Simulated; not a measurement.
The numbers below are computed, except where a source is named.
Eu3+, 60 electrons, occupied as [Kr] 4d10 4f6 5s2 5p5.75 6p0.25 (fractional occupations, a model configuration). Code: a radial shooting solver on a logarithmic mesh with Libxc functionals. Model: Dirac Kohn-Sham, PBEsol, spin-unpolarised, spherical densities, finite nucleus; open shells are shared between the two j in proportion to 2j + 1; Fermi nuclear charge, rms radius 5.1115 fm.

Normalised radial functions P(r) = r R(r) (large component), r in bohr:

| r | 4f7/2 | 5d5/2 | 6p3/2 |
|---|---|---|---|
| 0.001469 | 0.0000 | 0.0000 | 0.0005 |
| 0.002318 | 0.0000 | 0.0000 | 0.0013 |
| 0.003657 | 0.0000 | 0.0001 | 0.0030 |
| 0.005816 | 0.0000 | 0.0003 | 0.0068 |
| 0.009176 | 0.0000 | 0.0009 | 0.0148 |
| 0.01448 | 0.0001 | 0.0032 | 0.0303 |
| 0.02284 | 0.0005 | 0.0106 | 0.0557 |
| 0.03604 | 0.0028 | 0.0314 | 0.0852 |
| 0.05686 | 0.0127 | 0.0805 | 0.0906 |
| 0.08971 | 0.0512 | 0.1639 | 0.0240 |
| 0.1427 | 0.1734 | 0.2243 | -0.1040 |
| 0.2251 | 0.4465 | 0.1052 | -0.1056 |
| 0.3552 | 0.8353 | -0.2146 | 0.1181 |
| 0.5603 | 1.0680 | -0.3215 | 0.1617 |
| 0.8841 | 0.9150 | 0.1123 | -0.1956 |
| 1.395 | 0.5423 | 0.6502 | -0.2912 |
| 2.201 | 0.2113 | 0.7045 | 0.2325 |
| 3.5 | 0.0426 | 0.3301 | 0.6153 |
| 5.522 | 0.0031 | 0.0561 | 0.3156 |
| 8.713 | 0.0000 | 0.0019 | 0.0346 |

4f7/2: eigenvalue -34.498 eV, 0 radial nodes, <r> = 0.877 bohr, 90 % of the charge inside 1.49 bohr. 5d5/2 (empty): eigenvalue -25.420 eV, 2 radial nodes at r = 0.266, 0.811 bohr, <r> = 2.16 bohr, 90 % of the charge inside 3.24 bohr. 6p3/2: eigenvalue -17.418 eV, 4 radial nodes at r = 0.0984, 0.287, 0.708, 1.86 bohr, <r> = 3.77 bohr, 90 % of the charge inside 5.34 bohr.

Timing: the calculation behind this took 0.18 s (wall time) on one thread of Arm Neoverse V2. The host was shared with other jobs, which can slow a run.
